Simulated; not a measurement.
Reactions of `O=C=[N][Zr]([F])([F])[F]`.

Gas-phase electronic energies from the program, PBE0-D4/def2-TZVP geometries. CBS: MP2 limit from def2 TZ/QZ plus the TZ coupled-cluster correction, frozen cores. This one scheme is used for every species. Elements past krypton have def2 core potentials. For Br, Zr outer-core shells are correlated without core-valence functions, which leaves a few kJ/mol of doubt a bond. Scalar relativity is left out up to krypton. Each species was taken in one conformer, which may not be the lowest.

Question: Order these by ΔE at CCSD(T)/CBS, lowest first. (Best estimate.)
A. `O=C=[N][Zr]([F])([F])[F]` + H–F → `[F][Zr]([F])([F])[F]` + `N=C=O`
B. `O=C=[N][Zr]([F])([F])[F]` + `SB(Cl)Cl` → `[F][Zr]([F])([F])[SH]` + `O=C=NB(Cl)Cl`
C. `O=C=[N][Zr]([F])([F])[F]` + `[F][AlH][F]` → `[F][Zr]([F])([F])[F]` + `O=C=[N][AlH][F]`
D. `O=C=[N][Zr]([F])([F])[F]` + `ClBBr` → `[F][Zr]([F])([F])[Br]` + `O=C=NBCl`
E. `O=C=[N][Zr]([F])([F])[F]` + `CC(C)(C)N` → `CC(C)(C)[NH][Zr]([F])([F])[F]` + `N=C=O`

Answer: D (-53.8 kJ/mol), A (-40.3 kJ/mol), C (-1.0 kJ/mol), B (+18.3 kJ/mol), E (+52.4 kJ/mol).

Largest T1 diagnostic: 0.018, for `O=C=[N][Zr]([F])([F])[F]`.

Wall-clock times of runs on species here: PBE0-D4/def2-TZVP vibrational analysis (13 runs), 1.2 s to 5.1 min each. They ran on 2 to 4 threads of various AMD EPYC and Arm Neoverse processors (where recorded). Some shared hosts; development build.
